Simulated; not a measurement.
Values are calculated unless marked as measured or tabulated.
Problem. These are the eigenvalues of the occupied orbitals of an atom or ion with whole-number occupations (eV). Code: a radial shooting solver on a logarithmic mesh with Libxc functionals. Model: Dirac Kohn-Sham, OLYP, spin-unpolarised, spherical densities, finite nucleus; Fermi nuclear charge, rms radius of each element as measured or else 0.836 A^(1/3) + 0.57 fm.

orbital  eigenvalue
1s1/2     -169247.9
2s1/2     -33660.09
2p1/2     -32720.01
2p3/2     -24332.26
3s1/2     -8909.710
3p1/2     -8457.979
3p3/2     -6450.924
3d3/2     -5743.164
3d5/2     -5380.479
4s1/2     -2484.549
4p1/2     -2267.548
4p3/2     -1706.077
4d3/2     -1366.688
4d5/2     -1271.645
4f5/2     -824.5912
4f7/2     -797.1627
5s1/2     -622.2681
5p1/2     -528.0966
5p3/2     -373.4392
5d3/2     -236.0485
5d5/2     -213.6260
6s1/2     -114.7770
6p1/2      -83.6307
5f5/2      -56.0953
6p3/2      -55.7130
5f7/2      -51.9841
6d3/2      -22.1075
7s1/2      -22.0884

Which element is it, and in what charge state? The configuration may be excited. Open shells, if any, fill j = l - 1/2 first.

Solution. Z = 107, bohrium, charge +2: Bh2+ in [Rn] 5f14 6d4 7s1. The list shows which subshells hold electrons but not how many an open one holds; the 1s level, -6219.7 hartree, gives Z - s = 111.5 by -(Z - s)^2/2, which with screening and relativity narrows Z to a few neighbours, and the depths of the outer levels then fix element, charge and occupations together.

The run behind this took 0.21 s of wall time on one thread of AMD EPYC 7R43. The host was shared, so the time is rough.
